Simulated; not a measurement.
cis-Si(SMe2)2F4 (C4H12F4S2Si), relaxed as a singlet with RKS PBE-D4/def2-SVP, starting from the GFN1-xTB geometry. Force threshold 0.03 eV/Å.

Start:

Cartesian coordinates in Å:
```
Si -0.2274 0.6739 -0.6824
S -0.5182 0.3427 1.7830
C -2.2941 0.6565 1.9273
C 0.1365 1.9202 2.3806
H -2.5758 1.5569 1.3864
H -2.5674 0.7478 2.9759
H -2.7952 -0.2015 1.4877
H -0.2738 2.7524 1.8133
H -0.0925 2.0376 3.4373
H 1.2128 1.8806 2.2374
F 0.0725 0.6745 -2.2811
S 0.9194 -1.5502 -0.5627
C 2.4573 -1.1456 -1.4256
C 0.0345 -2.4235 -1.8773
H 2.2565 -0.6019 -2.3458
H 3.0097 -2.0572 -1.6417
H 3.0318 -0.5159 -0.7517
H -0.0373 -1.8107 -2.7728
H 0.5403 -3.3594 -2.1031
H -0.9629 -2.6248 -1.4957
F -1.0035 2.0938 -0.5214
F 1.2581 1.2227 -0.2168
F -1.5815 -0.2687 -0.7508
```

| step | energy (eV) | largest force component (eV/Å) | SCF passes |
| --- | --- | --- | --- |
| 1 | -44716.1655 | 1.102 | 20 |
| 2 | -44716.2966 | 0.608 | 20 |
| 3 | -44716.3225 | 0.061 | 19 |
| 4 | -44716.3241 | 0.039 | 20 |
| 5 | -44716.3244 | 0.006 | 21 |

Force components are those of the run's own axes.

End:

```xyz
23

Si   -0.223    0.664   -0.672
S    -0.532    0.357    1.836
C    -2.317    0.672    1.950
C     0.126    1.950    2.408
H    -2.563    1.567    1.348
H    -2.615    0.794    3.008
H    -2.815   -0.208    1.507
H    -0.286    2.758    1.774
H    -0.118    2.101    3.477
H     1.220    1.902    2.263
F     0.085    0.657   -2.300
S     0.947   -1.595   -0.583
C     2.481   -1.163   -1.452
C     0.040   -2.445   -1.907
H     2.230   -0.573   -2.354
H     3.046   -2.080   -1.706
H     3.062   -0.531   -0.758
H    -0.045   -1.768   -2.777
H     0.551   -3.391   -2.171
H    -0.970   -2.649   -1.508
F    -1.014    2.110   -0.500
F     1.287    1.188   -0.173
F    -1.580   -0.317   -0.709
```

By distances, no bond broke or formed. The bond that changes most is Si1–S2, from 2.50 to 2.54 Å (atoms count from 1).

No frequencies were taken in this run, so the end may be a saddle point.

Hardware: 4 threads of Arm Neoverse V2 on a shared host. Wall time 15 s.
